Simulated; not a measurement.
Values are calculated unless marked as measured or tabulated.
Po LX, 25 electrons, occupied as [Ar] 3d7.

Level of theory: Dirac Kohn-Sham, PBE, spin-unpolarised, spherical densities, finite nucleus; open shells fill j = l - 1/2 first; Fermi nuclear charge, rms radius 5.5628 fm (a radial shooting solver on a logarithmic mesh with Libxc functionals).

Energy parts (eV):
| part | energy |
|---|---|
| total | -518195.88 |
| kinetic | 620300.12 |
| electron-nucleus | -1206515.08 |
| Hartree | 75117.78 |
| exchange-correlation | -7098.71 |

Orbitals (lengths in bohr, moments of r in powers of bohr):
orbital	occ.	eigenvalue (eV)	<1/r>	small-component weight
1s1/2	2	-96935.40	105.1	1.03e-01
2s1/2	2	-20584.18	26.22	2.41e-02
2p1/2	2	-19968.36	26.17	2.42e-02
2p3/2	4	-17491.75	20.61	2.12e-02
3s1/2	2	-7567.195	9.969	8.72e-03
3p1/2	2	-7305.525	9.880	8.65e-03
3p3/2	4	-6701.958	8.414	7.83e-03
3d3/2	4	-6302.170	8.287	7.65e-03
3d5/2	3	-6170.311	7.966	7.43e-03

The highest occupied level is 3d5/2 at -6170.3 eV. Summed over all electrons, <r^2> = 0.4550 bohr^2, which gives a Langevin (diamagnetic) susceptibility term of -0.36 x 10^-6 cm^3/mol. The electron density at the nucleus is 3.194e+06 e/bohr^3. For comparison, the ionisation energy in NIST's Atomic Spectra Database is 6248 eV (theoretical). In exact Kohn-Sham theory the highest level is minus the ionisation energy; the functional's error, spin-orbit coupling or QED terms that a run lacks, the filling of open shells and the uncertainty of a tabulated value can all part the two.

Beside tabulated values, note that spin-unpolarised runs miss the spin-polarisation part of the exchange energy of open shells.

Timing: the calculation behind this needed 0.09 s on one thread (processor not recorded).
